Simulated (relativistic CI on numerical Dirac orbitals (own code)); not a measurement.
Radial Dirac CI calculation of W²³⁺: levels, rates and radial parameters.

Command:

```sh
python run_levels.py task.json out
```

Input:

```
atom W  Z=74  charge=23  electrons=51
nucleus A=184  rms_radius_fm=5.3658
hamiltonian dirac-coulomb  breit=on  qed=on  c_scale=1
orbitals kli  potential=per-configuration
slater_scale 1
correlation none
mixing on
configurations
  [Kr] 4d10 4f5
  [Kr] 4d10 4f4 5s
  [Kr] 4d10 4f3 5s2
  [Kr] 4d9 4f6
  [Kr] 4d10 4f4 5p
  [Kr] 4d10 4f3 5s 5p
  [Kr] 4d10 4f3 5p2
  [Kr] 4d10 4f4 5d
  [Kr] 4d10 4f3 5s 5d
  [Ar] 3d10 4s2 4p5 4d10 4f6
  [Kr] 4d10 4f3 5p 5d
  [Kr] 4d9 4f4 5s2
  [Kr] 4d9 4f5 5s
  [Kr] 4d10 4f4 6s
  [Ar] 3d10 4p6 4d10 4f7
end
```

Hardware: one thread of Neoverse-V2, on a shared host. Rates were computed among at most 60 levels.

Question: How large is the problem, and how long does it take?

Answer: 15727 determinants at the lowest M give 15727 levels; 127 SCF iterations in all; about 26 s of CPU and 0.79 GiB at the peak.
